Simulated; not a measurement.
Bh4+, 103 electrons, occupied as [Xe] 4f14 5d10 5f14 6p6 6d3 6f2 (not the ground configuration). Calculated with a radial shooting solver on a logarithmic mesh with Libxc functionals: scalar-relativistic Kohn-Sham, LDA (Slater exchange, Perdew-Wang correlation), spin-unpolarised, spherical densities, point nucleus.

Normalised radial functions P(r) = r R(r), r in bohr:

```
   r/bohr * 5p, o 6p, + 6f (the largest magnitude, 1.61, reaches the edge; | marks zero, & curves that meet)
 0.000471                             &
0.0005527                             &
0.0006435                             &
0.0007551                             &
0.0008861                             &
 0.001032                             &
 0.001211                             &
 0.001421                             &
 0.001654                             &
 0.001941                             &*
 0.002278                             &*
 0.002673                             &*
 0.003112                             &*
 0.003651                             +&
 0.004285                             +o*
 0.004988                             +o*
 0.005854                             +o*
  0.00687                             +o *
 0.007997                             + o *
 0.009385                             + o *
  0.01101                             + o  *
  0.01282                             +  o  *
  0.01505                             +  o   *
  0.01766                             +  o    *
  0.02056                             +   o   *
  0.02412                             +   o   *
  0.02831                             +   o   *
  0.03295                             +  o   *
  0.03867                             + o  *
  0.04538                             +o*
  0.05283                           *o+
    0.062                       *  o  |+
  0.07276                   *     o   |+
  0.08538                  *     o    |+
   0.0994                  *     o    | +
   0.1166                      *   o  | +
   0.1369                            *o +
   0.1594                             |  &   *
    0.187                             |  +  o      *
   0.2195                             | +    o        *
   0.2555                             | +  o        *
   0.2998                             |&   *
   0.3518                      * o   +|
   0.4096           *        o      + |
   0.4806    *              o     +   |
    0.564  *                   o  +   |
   0.6566     *                   +  o|
   0.7706            *             +  |      o
   0.9043                   *       + |             o
    1.053                       *     +                o
    1.235                           * |  +              o
     1.45                            *|     +        o
    1.688                             *       +   o
    1.981                             *      o  +
    2.324                             *   o      +
    2.727                             * o        +
    3.175                             *o        +
    3.726                             &       +
    4.373                             &     +
     5.09                             &   +
    5.974                             & +
     7.01                             &+
    8.161                             &
    9.577                             &
```

5p: eigenvalue -452.24 eV, 3 radial nodes at r = 0.0486, 0.139, 0.322 bohr, <r> = 0.569 bohr, 90 % of the charge inside 0.807 bohr. 6p: eigenvalue -99.488 eV, 4 radial nodes at r = 0.0484, 0.137, 0.308, 0.668 bohr, <r> = 1.27 bohr, 90 % of the charge inside 1.79 bohr. 6f: eigenvalue -21.870 eV, 2 radial nodes at r = 0.319, 1.02 bohr, <r> = 2.95 bohr, 90 % of the charge inside 4.34 bohr.

Run time: the calculation behind this took 0.24 s (wall time) on one thread (processor not recorded).
